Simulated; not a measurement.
The dysprosium ion Dy2+, configuration [Xe] 4f9 6s1 (not the ground configuration).

All-electron calculation, Dirac Kohn-Sham, exchange-only PBE, spin-unpolarised, spherical densities, finite nucleus; open shells fill j = l - 1/2 first; Fermi nuclear charge, rms radius 5.2218 fm. Program: a radial shooting solver on a logarithmic mesh with Libxc functionals.

Energy parts (Ry):
part                   energy
total             -24325.2832
kinetic            26686.7094
electron-nucleus  -59885.5438
Hartree             9393.3109
exchange            -519.7598

Orbitals (lengths in bohr, moments of r in powers of bohr; <r^-3> diverges for s and p1/2; r(max) is where P^2 peaks):
| orbital | occ. | eigenvalue (Ry) | r(max) | <r^4> | <r^2> | <r^-3> | small-component weight |
|---|---|---|---|---|---|---|---|
| 1s1/2 | 2 | -3940.534 | 0.01337 | 9.919e-07 | 0.0006095 | - | 6.07e-02 |
| 2s1/2 | 2 | -657.2237 | 0.07621 | 0.0001553 | 0.009462 | - | 1.35e-02 |
| 2p1/2 | 2 | -625.1942 | 0.05740 | 0.00009556 | 0.006846 | - | 1.35e-02 |
| 2p3/2 | 4 | -566.3790 | 0.06342 | 0.0001279 | 0.008073 | 11000 | 1.25e-02 |
| 3s1/2 | 2 | -147.5847 | 0.2157 | 0.005962 | 0.06278 | - | 4.31e-03 |
| 3p1/2 | 2 | -133.6006 | 0.2031 | 0.005384 | 0.05828 | - | 4.25e-03 |
| 3p3/2 | 4 | -121.3891 | 0.2157 | 0.006692 | 0.06523 | 2366 | 3.96e-03 |
| 3d3/2 | 4 | -97.33191 | 0.1708 | 0.004772 | 0.05172 | 400.3 | 3.84e-03 |
| 3d5/2 | 6 | -94.66544 | 0.1744 | 0.005103 | 0.05365 | 352.9 | 3.75e-03 |
| 4s1/2 | 2 | -30.50771 | 0.4943 | 0.1459 | 0.3166 | - | 1.38e-03 |
| 4p1/2 | 2 | -24.98791 | 0.4974 | 0.1648 | 0.3318 | - | 1.30e-03 |
| 4p3/2 | 4 | -22.24937 | 0.5243 | 0.2050 | 0.3700 | 531.4 | 1.19e-03 |
| 4d3/2 | 4 | -13.15275 | 0.5292 | 0.2881 | 0.4204 | 76.73 | 1.02e-03 |
| 4d5/2 | 6 | -12.65535 | 0.5379 | 0.3092 | 0.4355 | 66.59 | 9.92e-04 |
| 4f5/2 | 6 | -1.82918 | 0.5319 | 1.997 | 0.8503 | 9.809 | 6.03e-04 |
| 4f7/2 | 3 | -1.76007 | 0.5369 | 2.164 | 0.8800 | 9.420 | 5.91e-04 |
| 5s1/2 | 2 | -5.00300 | 1.148 | 5.014 | 1.840 | - | 2.93e-04 |
| 5p1/2 | 2 | -3.47418 | 1.248 | 8.257 | 2.314 | - | 2.34e-04 |
| 5p3/2 | 4 | -3.10082 | 1.326 | 10.73 | 2.635 | 71.37 | 2.07e-04 |
| 5d3/2 | 0 | -1.19477 | 1.791 | 63.91 | 6.022 | 4.760 | 9.22e-05 |
| 5d5/2 | 0 | -1.16476 | 1.833 | 69.67 | 6.295 | 4.056 | 8.81e-05 |
| 6s1/2 | 1 | -1.17880 | 2.947 | 212.3 | 12.09 | - | 4.88e-05 |
| 6p1/2 | 0 | -0.87408 | 3.493 | 425.9 | 17.10 | - | 3.54e-05 |
| 6p3/2 | 0 | -0.82736 | 3.697 | 513.3 | 18.85 | 9.181 | 3.28e-05 |

The highest occupied level is 6s1/2 at -16.038 eV. The configuration is held as typed, so some empty levels lie below it. The density falls to 0.001 e/bohr^3 at r = 4.20 bohr. Summed over all electrons, <r^2> = 46.84 bohr^2, which gives a Langevin (diamagnetic) susceptibility term of -37.1 x 10^-6 cm^3/mol.

The run behind this needed 0.24 s of wall time on one thread (processor not recorded).
